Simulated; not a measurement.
Results of a calculation; reference values are marked as such.
Ionisation ladder of curium, from Cm66+ to Cm87+. Each ion is in the ground configuration listed by NIST, and IE = E(next ion) - E(this ion). Level of theory: non-relativistic Kohn-Sham, PBE, spin-polarised, spherical densities, point nucleus; open shells are filled with parallel spins first (spin-orbit coupling, left out, can overturn this in heavy ions); relativity is left out, which matters for an element this heavy (a radial shooting solver on a logarithmic mesh with Libxc functionals).

species  configuration  E (hartree)  IE, Delta-SCF (eV)  IE, NIST (eV)    kind  error (eV)
Cm66+    [Ar] 3d10 4s2  -24548.1664              4571.8           5110  theory      -538.2
Cm67+    [Ar] 3d10 4s1  -24380.1557              4651.8           5200  theory      -548.2
Cm68+        [Ar] 3d10  -24209.2040              8296.4           8270  theory       +26.4
Cm69+         [Ar] 3d9  -23904.3170              8471.0           8440  theory       +31.0
Cm70+         [Ar] 3d8  -23593.0132              8646.3           8620  theory       +26.3
Cm71+         [Ar] 3d7  -23275.2668              8822.1           8820  theory        +2.1
Cm72+         [Ar] 3d6  -22951.0596              8998.1           9000  theory        -1.9
Cm73+         [Ar] 3d5  -22620.3842              9226.0           9180  theory       +46.0
Cm74+         [Ar] 3d4  -22281.3355              9408.2           9630  theory      -221.8
Cm75+         [Ar] 3d3  -21935.5912              9591.0           9820  theory      -229.0
Cm76+         [Ar] 3d2  -21583.1271              9774.3          10020  theory      -245.7
Cm77+         [Ar] 3d1  -21223.9268              9957.8          10220  theory      -262.2
Cm78+             [Ar]  -20857.9858             10455.9          10760  theory      -304.1
Cm79+     [Ne] 3s2 3p5  -20473.7369             10610.5          10920  theory      -309.5
Cm80+     [Ne] 3s2 3p4  -20083.8066             10762.5          11100  theory      -337.5
Cm81+     [Ne] 3s2 3p3  -19688.2927             10963.4          11270  theory      -306.6
Cm82+     [Ne] 3s2 3p2  -19285.3934             11120.6          12740  theory     -1619.4
Cm83+     [Ne] 3s2 3p1  -18876.7203             11274.9          12950  theory     -1675.1
Cm84+         [Ne] 3s2  -18462.3747             11594.6          13350  theory     -1755.4
Cm85+         [Ne] 3s1  -18036.2824             11756.4          13550  theory     -1793.6
Cm86+             [Ne]  -17604.2441               27187          27740  theory      -552.8
Cm87+     [He] 2s2 2p5  -16605.1316               27597          28180  theory      -582.9

Reference values: NIST Atomic Spectra Database (exp. = measured, semi-emp. = semi-empirical, theory = theoretical value adopted there). The ionisation energy per charge of the ion left behind rises most, in proportion, at Cm86+ ([Ne]), from 136.70 to 312.50 eV. Relativity is left out here, which matters for elements this heavy. Open shells are spherical and high-spin; term and fine-structure splittings are not resolved.

Run times: 23 timed runs behind this took 0.06 to 0.13 s of wall time each (median 0.1 s), on one thread (processor not recorded).
